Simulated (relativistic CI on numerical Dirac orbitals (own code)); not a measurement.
Ac XX: sensitivity of the levels to the model

Base calculation: Dirac-Coulomb-Breit CI, orbitals from a KLI potential per configuration, model QED, unscaled Slater integrals.

Configuration list (outside the closed core [Kr] 4d10 4f14): 5s2.5p6.5d2, 5s2.5p6.5d.5f, 5s2.5p5.5d3, 5s2.5p6.5d.6s, 5s2.5p6.5d.5g, 5s.5p6.5d3, 5s2.5p5.5d2.5f, 5s2.5p6.5d.6p, 5s2.5p6.5f.6s, 5s2.5p6.6s.6p, 5s2.5p6.5d.6d, 5s.5p6.5d2.5f, 5s2.5p5.5d2.5g, 5s2.5p5.5d2.6s, 5s2.5p6.5d.7s, 5s2.5p6.5d.6f, 5s2.5p6.5f.5g, 5s2.5p6.5d.7p, 5s.5p6.5d2.5g, 5s2.5p5.5d2.6p, 5s2.5p6.5g.6p, 5s2.5p6.5f2, 5s2.5p5.5f3, 5s2.5p6.6s2, 5s2.5p5.5f.6s2, 5s2.5p6.5g2, 5s2.5p5.5f.5g2, 5s2.5p6.5f.6p, 5s2.5p5.5f2.6p, 5p6.5d4, 5p5.5d5, 5p5.5d4.5f, 5s2.5p6.6p2, 5s2.5p5.5f.6p2, 5s2.5p6.5g.6s, 5s2.5p5.5f.5g.6s. Double excitations out of closed p, d and f shells are left out; levels of such configurations are missing from the list, as are those of other unlisted configurations, and high levels can miss mixing partners. These lack a partner that the ground configuration has and come out too high: 5s.5p6.5d2.5f, 5s2.5p5.5d2.5g, 5s2.5p5.5d2.6s, 5s.5p6.5d2.5g, 5s2.5p5.5d2.6p.

The lowest level and the first level of each name with at least 55 % of one term (blank where a level has no safe partner in the second run):

```csv
Level,Base (cm⁻¹),Shift (cm⁻¹)
5s2.5p6.5d2 3F_2,0,0
5s2.5p6.5d2 3P_0,35489,+39
5s2.5p6.5d2 3F_3,60402,+1164
5s2.5p6.5d2 1G_4,82004,+1313
5s2.5p6.5d2 3P_1,82909,+1110
5s2.5p6.5d2 3F_4,135682,+2315
5s2.5p6.5d2 1S_0,192705,+2186
5s2.5p5.5d3 5D°_0,732086,+1511
5s2.5p6.5d.6s 3D_1,846774,+128
5s2.5p6.5d.6s 3D_2,850660,+161
5s2.5p5.5d3 3P°_1,859029,+3711
5s2.5p5.5d3 3I°_7,863650,+4118
5s2.5p6.5d.6s 3D_3,913798,+1390
```

At this charge energies of transitions that change n are usually good to better than 1 %, and those within a shell (Δn = 0) to a few per cent. Terms inside the open d or f shell come out 10 to 20 % too wide with unscaled integrals.

(1) One thing was changed in a second run, which moved the levels as shown. Which?
A. Breit term removed
B. one mean potential for all configurations
C. QED terms removed
D. configuration mixing switched off
E. valence Slater integrals scaled by 0.9

Answers

(1) A. Breit term removed. The Breit term mainly narrows fine-structure intervals, so removing it widens them.

LS names give the leading component of a level, which can be under half, so a name can repeat, a term be missing and a line seem to break the LS rules.

Of two timed runs behind this, the shorter needed 6.2 s of wall time and the longer 7.7 s, on one thread of AMD EPYC 9R45 (Zen 5). The hosts were shared, so the times are rough.
